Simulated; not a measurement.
Values are calculated unless marked as measured or tabulated.
All-electron atom: Co+ in [Ar] 3d8 (the NIST ground configuration). Level of theory: Dirac Kohn-Sham, PBE, spin-unpolarised, spherical densities, point nucleus; open shells are shared between the two j in proportion to 2j + 1; speed of light set to 102.777 atomic units (0.75 times the physical value, a model run) (a radial shooting solver on a logarithmic mesh with Libxc functionals).

Normalised radial functions P(r) = r R(r) (large component), r in bohr:

```
   r/bohr * 3p1/2, o 3d5/2 (the largest magnitude, 1.19, reaches the edge; | marks zero, & curves that meet)
  0.00186                             &
 0.002384                             &
 0.003055                             &
 0.003914                             &
 0.005016                             &
 0.006428                             &
 0.008237                             &
  0.01056                             o*
  0.01353                             o*
  0.01733                             o*
  0.02221                             o *
  0.02846                             o  *
  0.03648                             o   *
  0.04674                             o     *
   0.0599                             |o      *
  0.07676                             |o         *
  0.09836                             | o          *
    0.126                             |  o          *
   0.1615                             |    o       *
    0.207                             |      o *
   0.2652                             | *        o
   0.3399                     *       |             o
   0.4356           *                 |                 o
   0.5582   *                         |                   o
   0.7153  *                          |                    o
   0.9166      *                      |                  o
    1.175             *               |                o
    1.505                    *        |            o
    1.929                         *   |         o
    2.472                            *|      o
    3.167                             *   o
    4.059                             * o
```

3p1/2: eigenvalue -71.817 eV, 1 radial node at r = 0.279 bohr, <r> = 0.808 bohr, 90 % of the charge inside 1.25 bohr. 3d5/2: eigenvalue -12.062 eV, 0 radial nodes, <r> = 1.15 bohr, 90 % of the charge inside 2.07 bohr.

Cost: the calculation behind this took 0.11 s of wall time on one thread (processor not recorded).
